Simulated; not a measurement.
C68H66⁺, a nanocrystal cut from cubic diamond. Total charge 1; doublet. Geometry r2SCAN-D4/def2-SVP, that of the neutral singlet; atoms count from 1.

Cartesian coordinates in Å:
```
C 1.706 -1.017 -3.578
C 0.163 -2.843 -2.938
C 2.560 -2.933 -2.199
C -0.969 1.400 -3.229
C -2.544 -0.464 -2.576
C -0.123 -0.555 -1.882
C -2.779 1.817 -1.516
C 3.862 1.259 -1.854
C 2.324 -0.634 -1.164
C 1.456 1.337 -2.555
C 1.227 3.638 -1.415
C -0.361 1.756 -0.808
C 2.087 1.672 -0.092
C -0.546 4.047 0.262
C 1.852 3.945 0.996
C 0.726 -2.526 -0.501
C -0.896 -4.372 0.118
C -1.729 -2.433 -1.235
C -1.956 -0.133 -0.147
C -3.531 -1.992 0.557
C -1.103 -2.105 1.230
C -3.761 0.242 1.595
C 3.146 -2.574 0.240
C 2.896 -0.306 1.301
C 1.345 -2.141 1.943
C 0.485 -0.212 0.564
C 0.250 2.095 1.645
C -1.342 0.211 2.305
C 1.114 0.104 2.986
C -2.204 2.180 0.908
C -1.605 2.518 3.319
C 2.678 1.970 2.351
C -2.896 -1.676 2.965
C -0.458 -1.743 3.651
C 0.458 1.743 -3.651
C 2.896 1.676 -2.965
C -2.678 -1.970 -2.351
C 1.605 -2.518 -3.319
C 1.342 -0.211 -2.305
C -0.250 -2.095 -1.645
C 2.204 -2.180 -0.908
C -1.114 -0.104 -2.986
C -1.345 2.141 -1.943
C -2.896 0.306 -1.301
C -0.485 0.212 -0.564
C -3.146 2.574 -0.240
C 3.761 -0.242 -1.595
C 3.531 1.992 -0.557
C 1.956 0.133 0.147
C 1.103 2.105 -1.230
C 0.896 4.372 -0.118
C -0.726 2.526 0.501
C 1.729 2.433 1.235
C -1.852 -3.945 -0.996
C 0.546 -4.047 -0.262
C 0.361 -1.756 0.808
C -1.227 -3.638 1.415
C -2.087 -1.672 0.092
C -2.324 0.634 1.164
C -3.862 -1.259 1.854
C -1.456 -1.337 2.555
C 2.779 -1.817 1.516
C 2.544 0.464 2.576
C 0.969 -1.400 3.229
C 0.123 0.555 1.882
C -0.163 2.843 2.938
C -1.706 1.017 3.578
C -2.560 2.933 2.199
H 1.039 -0.757 -4.412
H 2.718 -0.772 -3.925
H -0.494 -2.571 -3.777
H 0.051 -3.929 -2.820
H 3.604 -2.727 -2.485
H 2.511 -4.021 -2.032
H -1.676 1.698 -4.027
H -3.234 -0.145 -3.382
H -3.466 2.111 -2.333
H 4.897 1.505 -2.153
H 0.550 3.995 -2.205
H 2.235 3.916 -1.747
H -1.211 4.400 -0.538
H -0.829 4.623 1.153
H 2.891 4.207 0.737
H 1.635 4.497 1.926
H -0.988 -5.461 0.286
H -4.264 -1.703 -0.210
H -3.669 -3.072 0.700
H -4.492 0.517 0.822
H -4.067 0.791 2.495
H 4.192 -2.366 -0.042
H 3.097 -3.662 0.412
H 3.941 -0.079 1.043
H 1.286 -3.222 2.144
H 0.890 0.624 3.930
H -1.865 3.062 4.246
H 3.719 2.228 2.093
H 2.461 2.517 3.283
H -2.990 -2.754 3.175
H -3.153 -1.170 3.910
H -0.547 -2.822 3.862
H -0.710 -1.236 4.597
H 0.710 1.236 -4.597
H 0.547 2.822 -3.861
H 3.153 1.170 -3.910
H 2.990 2.754 -3.175
H -2.460 -2.517 -3.283
H -3.719 -2.228 -2.093
H 1.865 -3.062 -4.246
H -0.890 -0.624 -3.930
H -1.286 3.222 -2.144
H -3.941 0.079 -1.043
H -3.097 3.662 -0.412
H -4.192 2.367 0.042
H 4.067 -0.791 -2.495
H 4.492 -0.517 -0.822
H 4.264 1.703 0.210
H 3.669 3.072 -0.700
H 0.988 5.461 -0.286
H -1.635 -4.497 -1.926
H -2.891 -4.207 -0.737
H 0.829 -4.623 -1.153
H 1.211 -4.400 0.538
H -0.550 -3.995 2.205
H -2.235 -3.916 1.747
H -4.897 -1.505 2.153
H 3.466 -2.111 2.333
H 3.234 0.145 3.382
H 1.676 -1.698 4.028
H 0.494 2.571 3.777
H -0.051 3.929 2.820
H -1.039 0.757 4.412
H -2.718 0.772 3.925
H -2.511 4.021 2.032
H -3.604 2.727 2.485
```

Single mean-field runs in def2-SVP are fitted with def2-universal-jkfit.

Q: Estimate the Mulliken populations of the heavy atoms from the PBE0/def2-SVP orbitals of the program.

A: 
```csv
atom,charge (e),spin (α − β)
C1,0.13,0.01
C2,0.12,0.01
C3,0.15,0.01
C4,0.03,0.01
C5,0.03,0.00
C6,-0.09,0.03
C7,0.03,0.01
C8,-0.12,0.00
C9,-0.15,0.02
C10,-0.26,0.02
C11,0.13,0.03
C12,-0.08,0.04
C13,-0.15,0.02
C14,0.13,0.03
C15,0.16,0.02
C16,-0.16,0.01
C17,-0.12,0.00
C18,-0.26,0.01
C19,-0.09,0.03
C20,0.12,0.01
C21,-0.16,0.01
C22,0.13,0.01
C23,0.22,0.00
C24,-0.05,0.00
C25,-0.05,0.00
C26,0.00,0.03
C27,-0.15,0.02
C28,-0.15,0.02
C29,-0.05,0.00
C30,-0.26,0.02
C31,-0.12,0.00
C32,0.22,0.00
C33,0.15,0.01
C34,0.22,0.00
C35,0.22,0.00
C36,0.15,0.01
C37,0.22,0.00
C38,-0.12,0.00
C39,-0.15,0.02
C40,-0.15,0.02
C41,-0.26,0.02
C42,-0.05,0.00
C43,-0.05,0.00
C44,-0.05,0.00
C45,0.00,0.03
C46,0.22,0.00
C47,0.13,0.01
C48,0.12,0.01
C49,-0.09,0.03
C50,-0.16,0.01
C51,-0.12,0.00
C52,-0.16,0.01
C53,-0.26,0.01
C54,0.16,0.02
C55,0.13,0.03
C56,-0.08,0.04
C57,0.13,0.03
C58,-0.15,0.02
C59,-0.15,0.02
C60,-0.12,0.00
C61,-0.26,0.02
C62,0.03,0.01
C63,0.03,0.00
C64,0.03,0.01
C65,-0.09,0.03
C66,0.12,0.01
C67,0.13,0.01
C68,0.15,0.01
```
Mulliken values depend strongly on the basis.

Q: Where does the spin sit?

A: Summed by element: C 0.87, H 0.13, of 1 unpaired in all. Largest on single atoms: C56 0.04, C12 0.04, C26 0.03.

Q: And the Mayer bond orders between heavy atoms (over 0.3, the first 40 of 103)?

A: C1–C38 1.06 (1.53 Å); C1–C39 1.00 (1.55 Å); C2–C38 1.06 (1.53 Å); C2–C40 1.00 (1.55 Å); C3–C38 1.06 (1.53 Å); C3–C41 1.02 (1.54 Å); C4–C35 1.07 (1.53 Å); C4–C42 1.02 (1.53 Å); C4–C43 1.02 (1.53 Å); C5–C37 1.07 (1.53 Å); C5–C42 1.02 (1.53 Å); C5–C44 1.02 (1.53 Å); C6–C39 0.97 (1.56 Å); C6–C40 0.95 (1.56 Å); C6–C42 0.98 (1.55 Å); C6–C45 0.97 (1.57 Å); C7–C43 1.02 (1.53 Å); C7–C44 1.02 (1.53 Å); C7–C46 1.07 (1.53 Å); C8–C36 1.06 (1.53 Å); C8–C47 1.06 (1.53 Å); C8–C48 1.06 (1.53 Å); C9–C39 0.97 (1.56 Å); C9–C41 0.95 (1.57 Å); C9–C47 1.00 (1.55 Å); C9–C49 0.97 (1.56 Å); C10–C35 1.03 (1.54 Å); C10–C36 1.02 (1.54 Å); C10–C39 0.95 (1.57 Å); C10–C50 0.97 (1.57 Å); C11–C50 0.99 (1.55 Å); C11–C51 1.06 (1.53 Å); C12–C43 0.98 (1.55 Å); C12–C45 0.94 (1.57 Å); C12–C50 0.96 (1.56 Å); C12–C52 0.96 (1.56 Å); C13–C48 1.00 (1.55 Å); C13–C49 0.95 (1.56 Å); C13–C50 0.97 (1.57 Å); C13–C53 0.97 (1.57 Å).
